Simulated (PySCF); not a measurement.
B(H)(Cl)2(OH2) (BCl2H3O), SMILES ClBCl.O (of its parts, which are bonded in the computed structure), neutral, multiplicity 1. Atoms are numbered in the order given.

```xyz
7

B      0.6090    -0.1647     0.0000
H      1.8106    -0.3042     0.0000
Cl    -0.0944     0.5331    -1.5496
Cl    -0.0944     0.5331     1.5496
O     -0.0457    -1.7069     0.0000
H     -0.6400    -1.6715    -0.7886
H     -0.6400    -1.6715     0.7886
```
Charge 0, spin multiplicity 1.

Coordinates come from a PBE-D3(BJ)/def2-SVP optimisation.

Method: ωB97X/def2-TZVPD (PySCF).

Symmetry labels are those of the subgroup Cs that the program uses (full group Cs).

Computed valence orbital energies around the gap with their symmetry:
| orbital | symmetry | energy (eV) |
|---|---|---|
| HOMO−7 | A' | -16.57 |
| HOMO−6 | A' | -15.28 |
| HOMO−5 | A" | -13.58 |
| HOMO−4 | A' | -13.58 |
| HOMO−3 | A' | -11.90 |
| HOMO−2 | A" | -11.54 |
| HOMO−1 | A" | -11.04 |
| HOMO | A' | -10.98 |
| LUMO | A' | 0.88 |
| LUMO+1 | A" | 1.98 |
| LUMO+2 | A' | 2.02 |
| LUMO+3 | A' | 2.22 |
